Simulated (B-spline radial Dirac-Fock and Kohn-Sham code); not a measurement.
## Mt⁸¹⁺: L2-M23M23 lines in intermediate coupling

System: the Mt⁸¹⁺ ion, configuration [Ar] 3d10 (predicted ground configuration).

The computed values come from an atomic code on a B-spline grid: relaxed Dirac-Fock hole states (ΔSCF) with Breit and QED corrections and a finite nucleus. The two-hole levels come from diagonalising the Coulomb interaction among the jj configurations; intensities are independent-particle Coulomb rates. Kinetic energies are from the vacuum level. The model has no electron correlation.

```
kinetic energy (eV)  J  leading jj holes (weight)  leading LS term (weight)
            10883.2  0                M2M2 (1.00)                ³P0 (0.66)
            13254.9  2                M2M3 (1.00)                ¹D2 (0.67)
            13269.7  1                M2M3 (1.00)                ³P1 (1.00)
            15589.1  0                M3M3 (1.00)                ¹S0 (0.66)
            15620.6  2                M3M3 (1.00)                ³P2 (0.67)
```

The intensity is shared as follows: 13254.9 eV 45.0 %, 10883.2 eV 33.4 %, 13269.7 eV 20.9 %, 15620.6 eV 0.4 %, 15589.1 eV 0.3 %.

The strongest line, by its leading LS label ¹D2, lies at 13254.9 eV. The mean weight of the leading component is 1.00 in jj and 0.73 in LS coupling, so jj labels describe these levels better.
